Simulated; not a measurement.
Species: Si30H36 rod of 6 cages (charge 0, multiplicity 1).

These are the program with PBE0-D3(BJ)/def2-SVP // PBE-D3(BJ)/def2-SVP values and carry that method's errors.

Input:
```yaml
crystal:
  periodic: [false, false, false]
  atoms:
    - { symbol: Si, position_ang: [-0.679743, 2.045678, -0.672924] }
    - { symbol: Si, position_ang: [-2.045595, 0.67966, 0.673265] }
    - { symbol: Si, position_ang: [0.684927, 0.68522, -2.02662] }
    - { symbol: Si, position_ang: [0.688367, 3.409736, 0.672276] }
    - { symbol: Si, position_ang: [-3.40982, -0.688293, -0.67193] }
    - { symbol: Si, position_ang: [-0.680809, -0.680163, -3.373246] }
    - { symbol: Si, position_ang: [-0.684977, -0.685158, 2.026651] }
    - { symbol: Si, position_ang: [2.045544, -0.679631, -0.673269] }
    - { symbol: Si, position_ang: [2.043845, 2.044288, -3.388505] }
    - { symbol: Si, position_ang: [2.04607, 2.045818, 2.027497] }
    - { symbol: Si, position_ang: [2.049991, 4.775479, -0.679046] }
    - { symbol: Si, position_ang: [-2.04605, -2.045814, -2.027482] }
    - { symbol: Si, position_ang: [0.679722, -2.04561, 0.672978] }
    - { symbol: Si, position_ang: [0.680639, 0.680359, 3.373264] }
    - { symbol: Si, position_ang: [3.409801, 0.688278, 0.671926] }
    - { symbol: Si, position_ang: [3.406769, 3.407021, -2.034156] }
    - { symbol: Si, position_ang: [-0.688331, -3.409693, -0.672238] }
    - { symbol: Si, position_ang: [4.775388, 2.050057, -0.679393] }
    - { symbol: Si, position_ang: [-4.775401, -2.050104, 0.679363] }
    - { symbol: Si, position_ang: [-2.043917, -2.044216, 3.388524] }
    - { symbol: Si, position_ang: [3.407086, 3.406692, 3.383427] }
    - { symbol: Si, position_ang: [3.403147, 6.136479, 0.686663] }
    - { symbol: Si, position_ang: [-3.406923, -3.406837, -3.383405] }
    - { symbol: Si, position_ang: [-3.406767, -3.40701, 2.034165] }
    - { symbol: Si, position_ang: [4.773567, 4.773282, 2.034883] }
    - { symbol: Si, position_ang: [-2.049919, -4.775449, 0.679106] }
    - { symbol: Si, position_ang: [6.136578, 3.403, 0.686334] }
    - { symbol: Si, position_ang: [-6.136508, -3.403103, -0.686393] }
    - { symbol: Si, position_ang: [-4.773429, -4.7734, -2.034858] }
    - { symbol: Si, position_ang: [-3.403048, -6.136536, -0.686532] }
    - { symbol: H, position_ang: [-1.539507, 2.904929, -1.572469] }
    - { symbol: H, position_ang: [-2.90475, 1.539319, 1.573005] }
    - { symbol: H, position_ang: [-0.167759, 4.273176, 1.570769] }
    - { symbol: H, position_ang: [-4.273364, 0.167955, -1.57021] }
    - { symbol: H, position_ang: [0.184048, -1.545954, -4.257005] }
    - { symbol: H, position_ang: [-1.546942, 0.185, -4.256373] }
    - { symbol: H, position_ang: [2.904672, -1.539321, -1.573005] }
    - { symbol: H, position_ang: [2.898888, 1.168077, -4.271532] }
    - { symbol: H, position_ang: [1.167552, 2.899447, -4.271338] }
    - { symbol: H, position_ang: [1.17374, 5.629989, -1.566345] }
    - { symbol: H, position_ang: [1.539515, -2.904844, 1.572513] }
    - { symbol: H, position_ang: [-0.18434, 1.54633, 4.256728] }
    - { symbol: H, position_ang: [1.546597, -0.184678, 4.256685] }
    - { symbol: H, position_ang: [4.273334, -0.168004, 1.570183] }
    - { symbol: H, position_ang: [4.287496, 4.287839, -2.892033] }
    - { symbol: H, position_ang: [0.167839, -4.273116, -1.570708] }
    - { symbol: H, position_ang: [5.629758, 1.173889, -1.56691] }
    - { symbol: H, position_ang: [-5.62984, -1.173975, 1.566853] }
    - { symbol: H, position_ang: [-2.898996, -1.168004, 4.271515] }
    - { symbol: H, position_ang: [-1.167635, -2.899351, 4.271392] }
    - { symbol: H, position_ang: [2.533344, 4.263032, 4.267053] }
    - { symbol: H, position_ang: [4.263495, 2.532864, 4.266902] }
    - { symbol: H, position_ang: [2.533733, 7.001218, 1.566451] }
    - { symbol: H, position_ang: [4.257321, 7.039416, -0.169268] }
    - { symbol: H, position_ang: [-2.533043, -4.263211, -4.266864] }
    - { symbol: H, position_ang: [-4.263307, -2.53315, -4.267046] }
    - { symbol: H, position_ang: [-4.28747, -4.287858, 2.892036] }
    - { symbol: H, position_ang: [5.645099, 5.644683, 2.910613] }
    - { symbol: H, position_ang: [-1.173617, -5.629871, 1.56644] }
    - { symbol: H, position_ang: [7.001375, 2.533438, 1.565919] }
    - { symbol: H, position_ang: [7.039457, 4.257261, -0.16957] }
    - { symbol: H, position_ang: [-7.001312, -2.533591, -1.566023] }
    - { symbol: H, position_ang: [-7.039382, -4.257366, 0.169516] }
    - { symbol: H, position_ang: [-5.644911, -5.644857, -2.910581] }
    - { symbol: H, position_ang: [-2.533633, -7.001336, -1.566259] }
    - { symbol: H, position_ang: [-4.257252, -7.039405, 0.16944] }
basis:
  gaussian: { orbitals: def2-svp }
hamiltonian:
  xc: pbe0
  dispersion: d3bj
output:
  orbitals: { seedname: orb }
  forces: true
scf:
  lower_state_search: light
magnetization:
  spin_polarized: false
```

Output:

```
Functional definition: PBE0
6888 factors; integrals over basis functions are off by at most 6.5e-4 eV
mean field evaluation 1: about -236752.2883 eV, gradient 2.2e1 eV
mean field evaluation 2: about -236753.3282 eV, gradient 1.6e1 eV
mean field evaluation 4: about -236754.2325 eV, gradient 1.6e0 eV
mean field evaluation 8: about -236754.3641 eV, gradient 1.8e-1 eV
mean field evaluation 16: about -236754.3642 eV, gradient 8.1e-5 eV
mean field -236754.36419048 eV, -8700.5624061282 hartree, gradient 8.2e-5 eV, S^2 0.000000; 0 other end points of the search recorded, 0 dependent functions left out
reference -236754.36427022 eV, -8700.5624090589 hartree; 228, 228 occupied and 492, 492 virtual orbitals, 6888 factors
Total energy: -236759.47000107 eV, -8700.7500412067 hartree
Atom 0 at    -0.679743     2.045678    -0.672924 Å, force    -0.048032     0.047211    -0.062343 eV/Å
Atom 1 at    -2.045595     0.679660     0.673265 Å, force    -0.047226     0.048051     0.062376 eV/Å
Atom 2 at     0.684927     0.685220    -2.026620 Å, force    -0.002762    -0.002738     0.021838 eV/Å
Atom 3 at     0.688367     3.409736     0.672276 Å, force    -0.049489     0.044574     0.061462 eV/Å
Atom 4 at    -3.409820    -0.688293    -0.671930 Å, force    -0.044596     0.049503    -0.061503 eV/Å
Atom 5 at    -0.680809    -0.680163    -3.373246 Å, force     0.000498     0.000479    -0.112181 eV/Å
Atom 6 at    -0.684977    -0.685158     2.026651 Å, force     0.002754     0.002763    -0.021877 eV/Å
Atom 7 at     2.045544    -0.679631    -0.673269 Å, force     0.047233    -0.048047    -0.062360 eV/Å
Atom 8 at     2.043845     2.044288    -3.388505 Å, force    -0.004632    -0.004651    -0.107437 eV/Å
Atom 9 at     2.046070     2.045818     2.027497 Å, force    -0.004300    -0.004249    -0.019285 eV/Å
Atom 10 at     2.049991     4.775479    -0.679046 Å, force    -0.059861     0.039590    -0.053682 eV/Å
Atom 11 at    -2.046050    -2.045814    -2.027482 Å, force     0.004265     0.004266     0.019295 eV/Å
Atom 12 at     0.679722    -2.045610     0.672978 Å, force     0.048071    -0.047225     0.062359 eV/Å
Atom 13 at     0.680639     0.680359     3.373264 Å, force    -0.000468    -0.000529     0.112186 eV/Å
Atom 14 at     3.409801     0.688278     0.671926 Å, force     0.044561    -0.049511     0.061483 eV/Å
Atom 15 at     3.406769     3.407021    -2.034156 Å, force     0.055347     0.055341    -0.051201 eV/Å
Atom 16 at    -0.688331    -3.409693    -0.672238 Å, force     0.049488    -0.044569    -0.061489 eV/Å
Atom 17 at     4.775388     2.050057    -0.679393 Å, force     0.039567    -0.059868    -0.053708 eV/Å
Atom 18 at    -4.775401    -2.050104     0.679363 Å, force    -0.039593     0.059895     0.053705 eV/Å
Atom 19 at    -2.043917    -2.044216     3.388524 Å, force     0.004676     0.004621     0.107462 eV/Å
Atom 20 at     3.407086     3.406692     3.383427 Å, force    -0.004315    -0.004363     0.108238 eV/Å
Atom 21 at     3.403147     6.136479     0.686663 Å, force    -0.000999     0.110246    -0.000299 eV/Å
Atom 22 at    -3.406923    -3.406837    -3.383405 Å, force     0.004311     0.004347    -0.108259 eV/Å
Atom 23 at    -3.406767    -3.407010     2.034165 Å, force    -0.055338    -0.055352     0.051214 eV/Å
Atom 24 at     4.773567     4.773282     2.034883 Å, force     0.046626     0.046625     0.056710 eV/Å
Atom 25 at    -2.049919    -4.775449     0.679106 Å, force     0.059885    -0.039550     0.053692 eV/Å
Atom 26 at     6.136578     3.403000     0.686334 Å, force     0.110240    -0.001018    -0.000283 eV/Å
Atom 27 at    -6.136508    -3.403103    -0.686393 Å, force    -0.110264     0.000994     0.000285 eV/Å
Atom 28 at    -4.773429    -4.773400    -2.034858 Å, force    -0.046614    -0.046636    -0.056678 eV/Å
Atom 29 at    -3.403048    -6.136536    -0.686532 Å, force     0.000991    -0.110237     0.000240 eV/Å
Atom 30 at    -1.539507     2.904929    -1.572469 Å, force     0.109566    -0.107992     0.112219 eV/Å
Atom 31 at    -2.904750     1.539319     1.573005 Å, force     0.107997    -0.109566    -0.112255 eV/Å
Atom 32 at    -0.167759     4.273176     1.570769 Å, force     0.106613    -0.107176    -0.110765 eV/Å
Atom 33 at    -4.273364     0.167955    -1.570210 Å, force     0.107204    -0.106653     0.110753 eV/Å
Atom 34 at     0.184048    -1.545954    -4.257005 Å, force    -0.105178     0.106542     0.114229 eV/Å
Atom 35 at    -1.546942     0.185000    -4.256373 Å, force     0.106597    -0.105249     0.114121 eV/Å
Atom 36 at     2.904672    -1.539321    -1.573005 Å, force    -0.108005     0.109577     0.112241 eV/Å
Atom 37 at     2.898888     1.168077    -4.271532 Å, force    -0.106215     0.106802     0.116558 eV/Å
Atom 38 at     1.167552     2.899447    -4.271338 Å, force     0.106808    -0.106227     0.116548 eV/Å
Atom 39 at     1.173740     5.629989    -1.566345 Å, force     0.108752    -0.108249     0.110795 eV/Å
Atom 40 at     1.539515    -2.904844     1.572513 Å, force    -0.109585     0.108007    -0.112209 eV/Å
Atom 41 at    -0.184340     1.546330     4.256728 Å, force     0.105208    -0.106568    -0.114166 eV/Å
Atom 42 at     1.546597    -0.184678     4.256685 Å, force    -0.106570     0.105222    -0.114176 eV/Å
Atom 43 at     4.273334    -0.168004     1.570183 Å, force    -0.107190     0.106662    -0.110743 eV/Å
Atom 44 at     4.287496     4.287839    -2.892033 Å, force    -0.109877    -0.109876     0.114354 eV/Å
Atom 45 at     0.167839    -4.273116    -1.570708 Å, force    -0.106640     0.107182     0.110780 eV/Å
Atom 46 at     5.629758     1.173889    -1.566910 Å, force    -0.108224     0.108765     0.110829 eV/Å
Atom 47 at    -5.629840    -1.173975     1.566853 Å, force     0.108252    -0.108758    -0.110826 eV/Å
Atom 48 at    -2.898996    -1.168004     4.271515 Å, force     0.106219    -0.106799    -0.116562 eV/Å
Atom 49 at    -1.167635    -2.899351     4.271392 Å, force    -0.106809     0.106237    -0.116543 eV/Å
Atom 50 at     2.533344     4.263032     4.267053 Å, force     0.103467    -0.104262    -0.114730 eV/Å
Atom 51 at     4.263495     2.532864     4.266902 Å, force    -0.104278     0.103483    -0.114717 eV/Å
Atom 52 at     2.533733     7.001218     1.566451 Å, force     0.104775    -0.113530    -0.107357 eV/Å
Atom 53 at     4.257321     7.039416    -0.169268 Å, force    -0.101107    -0.122433     0.102458 eV/Å
Atom 54 at    -2.533043    -4.263211    -4.266864 Å, force    -0.103507     0.104281     0.114694 eV/Å
Atom 55 at    -4.263307    -2.533150    -4.267046 Å, force     0.104293    -0.103474     0.114770 eV/Å
Atom 56 at    -4.287470    -4.287858     2.892036 Å, force     0.109862     0.109896    -0.114351 eV/Å
Atom 57 at     5.645099     5.644683     2.910613 Å, force    -0.108656    -0.108628    -0.112610 eV/Å
Atom 58 at    -1.173617    -5.629871     1.566440 Å, force    -0.108784     0.108217    -0.110804 eV/Å
Atom 59 at     7.001375     2.533438     1.565919 Å, force    -0.113528     0.104797    -0.107335 eV/Å
Atom 60 at     7.039457     4.257261    -0.169570 Å, force    -0.122428    -0.101114     0.102448 eV/Å
Atom 61 at    -7.001312    -2.533591    -1.566023 Å, force     0.113553    -0.104793     0.107361 eV/Å
Atom 62 at    -7.039382    -4.257366     0.169516 Å, force     0.122422     0.101120    -0.102465 eV/Å
Atom 63 at    -5.644911    -5.644857    -2.910581 Å, force     0.108634     0.108647     0.112595 eV/Å
Atom 64 at    -2.533633    -7.001336    -1.566259 Å, force    -0.104777     0.113531     0.107361 eV/Å
Atom 65 at    -4.257252    -7.039405     0.169440 Å, force     0.101114     0.122414    -0.102464 eV/Å
Dipole moment:     0.000010    -0.000002    -0.000002 e Å
```
